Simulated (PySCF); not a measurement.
# Two-component Hartree-Fock for No⁸⁰⁺ (nobelium, charge +80)

Start: [Ar] 3d4; 3d3/2 filled at m_j = -3/2, -1/2, +1/2, +3/2. Calculated with PySCF 2.14 in an even-tempered Gaussian basis (14 s from 33 bohr⁻², ratio 2.8; 13 p from 43 bohr⁻², ratio 2.8; 8 d from 43 bohr⁻², ratio 2.8; 3 f from 140 bohr⁻², ratio 3): generalised Hartree-Fock with the X2C-1e Hamiltonian and a Gaussian nucleus; one run each with spin-orbit coupling (SO) switched off, then screened by Boettger's factors.

```csv
spinor shell,electrons,"ε, spin-free (eV)","ε, screened SO (eV)",weight of nominal j (screened SO),"rms radius, screened SO (bohr)"
1s1/2,2,-157126.3,-156953.5,1.000,0.0129
2s1/2,2,-36143.0,-36078.4,1.000,0.0522
2p1/2,2,-30240.8,-35182.7,1.000,0.0433
2p3/2,4,-30240.8,-28609.2,1.000,0.0539
3s1/2,2,-13777.7,-13756.9,1.000,0.130
3p1/2,2,-12099.2,-13410.2,1.000,0.122
3p3/2,4,-12099.2,-11647.1,1.000,0.142
3d3/2,4,-11039.9,-11214.8,1.000,0.120
```

```tsv
quantity	spin-free	screened SO
E (hartree)	-28867.61666	-29065.53715
M_J	0	0
⟨J²⟩	4.000	0.000
⟨L²⟩	6.000	2.670
⟨S²⟩	6.000	2.670
```

Breit and QED terms are absent; they matter most for the inner s and p1/2 levels.

Densities and radii are taken from the X2C orbitals without a picture-change correction, which distorts them close to the nucleus.

Without spin-orbit coupling the j labels of p, d and f shells carry no meaning; the spin-free column gives the mean over the occupied spinors of each nl shell, and its ⟨J²⟩ belongs to a mixture of degenerate components.

Of two timed runs behind this, the shorter took 7.6 s of wall time and the longer 14 s, on one thread of Arm Neoverse N1. The hosts were shared, so the times are rough. Work shared with other runs, such as the integrals, isn't counted.
